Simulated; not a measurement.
Problem. Charge is removed step by step from the 3s level of No, starting from [Rn] 5f14 7s2. Level of theory: scalar-relativistic Kohn-Sham, PBEsol, spin-unpolarised, spherical densities, point nucleus (a radial shooting solver on a logarithmic mesh with Libxc functionals). At the starting occupation the eigenvalue is -7629.4 eV. Estimate the energy to remove one whole electron from this level, the eigenvalue at the end, and how far E(n) bends from a straight line.

Solution. Delta-SCF 7663.4 eV; final eigenvalue -7731.8 eV; the deviation from the straight line is -12.854 eV at 0.5 electron removed, the largest on the grid computed. Slater's transition state (half an electron removed) gives 7680.1 eV. Integrating minus the eigenvalue over the occupation (Janak's theorem) gives 7680.3 eV. In this scalar-relativistic scheme the density is built from large components alone, so the theorem holds only approximately. The mean slope of the eigenvalue, de/dn, is 102 eV per electron.

Run times: 11 timed runs behind this needed 0.2 to 0.22 s of wall time each (median 0.21 s), on one thread (processor not recorded).
